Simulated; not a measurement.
Harmonic frequencies (cm⁻¹) at PBE0-D4/def2-TZVP from the program: 38, 132, 166, 203, 371, 475, 527, 605, 679, 696, 772, 870, 945, 955, 1009, 1071, 1078, 1244, 1380, 1411, 1462, 1474, 1690, 2233, 2246, 3041, 3098, 3120, 3139, 3158.

Each molecule was computed in one conformer, which needn't be the lowest.

Question: Which molecule is it?
A. `C/C(Cl)=C\[SiH3]`
B. `C=C(Cl)[SiH2]C`
C. `C/C=C\[SiH2]Cl`
D. `F[SiH2]B1CO[SiH2]1`

Answer: C.

Wall times of runs on species here: PBE0-D4/def2-TZVP vibrational analysis (4 runs), 2.6 to 3.5 min each. They ran on 4 threads of Arm Neoverse V2. Shared hosts; development build.
